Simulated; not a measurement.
Program: an electronic-structure code.

input.yaml

```yaml
crystal:
  periodic: [false, false, false]
  atoms:
    - { symbol: Sn, position_ang: [0.24279, -0.075398, 0.155871] }
    - { symbol: H, position_ang: [0.101368, 0.062194, 1.868011] }
    - { symbol: H, position_ang: [1.857671, 0.10443, -0.380153] }
    - { symbol: O, position_ang: [-0.67947, 1.476977, -0.710612] }
    - { symbol: H, position_ang: [-1.617291, 1.523755, -0.479601] }
    - { symbol: H, position_ang: [-0.470268, -1.543759, -0.397416] }
basis:
  gaussian: { orbitals: def2-SVP }
hamiltonian:
  xc: b3lyp
  dispersion: d4
neb:
  order_check: false
  images: 5
  f_tol: 0.2
  max_iterations: 8
  final_atoms:
    - { symbol: Sn, position_ang: [0.24279, -0.075398, 0.155871] }
    - { symbol: H, position_ang: [0.101368, 0.062194, 1.868011] }
    - { symbol: H, position_ang: [1.857671, 0.10443, -0.380153] }
    - { symbol: O, position_ang: [-0.67947, 1.476977, -0.710612] }
    - { symbol: H, position_ang: [-1.617291, 1.523755, -0.479601] }
    - { symbol: H, position_ang: [-0.470268, -1.543759, -0.397416] }
  initial_path: idpp
```

Run as:

```bash
$ dft run input.yaml --threads 1 --pin off --max-ram 2048MiB --backend cpu --events-out ev --progress --plain --runs-dir out
```

Problem. What happens when this is run?

Solution. The program refused the input.

```
Error: invalid value for `neb.final_atoms`: is identical to crystal.atoms — the two endpoints must differ for a path to exist
```

Cost: the B3LYP-D4/def2-SVP path search behind this (6 atoms in its input) lasted 0.03 s of wall time on one thread of Arm Neoverse V1. The host was shared, so the time is rough. The program was a development build.
